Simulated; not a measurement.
The numbers below are computed, except where a source is named.
At V, 81 electrons, occupied as [Hg] 6p1. Level of theory: Dirac Kohn-Sham, PBE, spin-unpolarised, spherical densities, finite nucleus; open shells fill j = l - 1/2 first; Fermi nuclear charge, rms radius 5.5391 fm (a radial shooting solver on a logarithmic mesh with Libxc functionals).

Radial electron density D(r) = 4 pi r^2 rho(r):

```
   r/bohr * D(r) (the largest magnitude, 160, reaches the edge; | marks zero)
 0.001096 |     *
 0.001276 |      *
 0.001485 |        *
 0.001729 |          *
 0.002013 |            *
 0.002362 |               *
  0.00275 |                  *
 0.003201 |                     *
 0.003726 |                         *
 0.004338 |                             *
  0.00505 |                                *
 0.005926 |                                    *
 0.006899 |                                       *
 0.008032 |                                         *
  0.00935 |                                          *
  0.01089 |                                          *
  0.01267 |                                         *
  0.01487 |                                        *
  0.01731 |                                      *
  0.02015 |                                     *
  0.02346 |                                      *
  0.02731 |                                         *
  0.03205 |                                              *
  0.03732 |                                                   *
  0.04344 |                                                      *
  0.05057 |                                                      *
  0.05888 |                                                   *
  0.06854 |                                              *
  0.08043 |                                           *
  0.09364 |                                            *
    0.109 |                                                *
   0.1269 |                                                    *
   0.1477 |                                                  *
    0.172 |                                          *
   0.2018 |                                 *
    0.235 |                              *
   0.2735 |                                *
   0.3184 |                                   *
   0.3707 |                                  *
    0.435 |                          *
   0.5065 |                  *
   0.5896 |            *
   0.6864 |          *
   0.7991 |         *
   0.9302 |        *
    1.092 |     *
    1.271 |   *
    1.479 |  *
    1.722 | *
    2.005 |*
    2.334 |*
    2.739 *
    3.189 *
    3.712 *
    4.322 *
    5.031 *
    5.857 *
```

D(r) has 4 maxima, at r = 0.0101, 0.0471, 0.131, 0.331 bohr, and minima at 0.0202, 0.0837, 0.237 bohr, inside which lie 2.04, 11.02, 30.14 electrons.

Timing: the run behind this needed 0.26 s of wall time on one thread (processor not recorded).
